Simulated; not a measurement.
Reactions of C$_{4}$H$_{8}$Sn, SMILES `CC1=C[CH]1[SnH3]`.

Calculated with an electronic-structure code (gas phase, PBE0-D4/def2-TZVP geometries, no zero-point term in ΔE). CCSD(T)/CBS adds triple-zeta CCSD(T) − MP2 to the extrapolated MP2 energy (def2 sets, frozen cores). This one scheme is used for every species. Functionals use def2-TZVPP. def2 core potentials past Kr. For Ge, Se, Sn outer-core shells are correlated without core-valence functions, which leaves a few kJ/mol of doubt a bond. Scalar relativity is left out up to krypton. Each species was taken in one conformer, which may not be the lowest.

```csv
reaction,r2SCAN-D4 (kJ/mol),CCSD/CBS(def2) (kJ/mol)
`CC1=C[CH]1[SnH3]` + `N[SiH](O)F` → `N[SiH](F)[O][SnH3]` + `CC1=CC1`,-65,-66
`CC1=C[CH]1[SnH3]` + `C#CC(=N)S` → `N=[C](S)[SnH3]` + `C#CC1C=C1C`,-12,-15
`CC1=C[CH]1[SnH3]` + H₂Se → `[SeH][SnH3]` + `CC1=CC1`,-104,-105
`CC1=C[CH]1[SnH3]` + `C#[C][GeH2][OH]` → `[OH][GeH2][SnH3]` + `C#CC1C=C1C`,-53,-39
`CC1=C[CH]1[SnH3]` + `BC(=C)C` → `B[C](=C)[SnH3]` + `CC1=CC1C`,-3,-6
`CC1=C[CH]1[SnH3]` + `OC(F)(F)F` → `FC(F)(F)[O][SnH3]` + `CC1=CC1`,-69,-67
`CC1=C[CH]1[SnH3]` + `OCS` → `SC[O][SnH3]` + `CC1=CC1`,-66,-60
`CC1=C[CH]1[SnH3]` + `CCN` → `N[CH2][SnH3]` + `CC1=CC1C`,5,5
`CC1=C[CH]1[SnH3]` + HCl → `[Cl][SnH3]` + `CC1=CC1`,-120,-117
`CC1=C[CH]1[SnH3]` + CH₃SH → `C[S][SnH3]` + `CC1=CC1`,-83,-81
```

(1) Give the CCSD(T)/CBS values in the same order. (Estimate.)

Largest T1 diagnostic: 0.015, for `N=[C](S)[SnH3]`.

Answers

(1) Computed: -63, -14, -101, -37, -6, -65, -61, 6, -112, -79 kJ/mol.

Wall-clock times of runs on species here (2 to 13 atoms): PBE0-D4/def2-TZVPP single point (24 runs), 0.2 to 6 s each on 2 to 4 threads, plus one NVIDIA H100 GPU for one of the runs; CCSD(T)/def2-TZVPP single point (24 runs), 0.25 s to 6.6 min each on 2 to 4 threads, plus one NVIDIA H100 GPU for 3 of the runs. They ran on various AMD EPYC, Arm Neoverse and Intel Xeon processors (where recorded). Some hosts and some GPUs were shared, so the times are rough. The program was a development build.
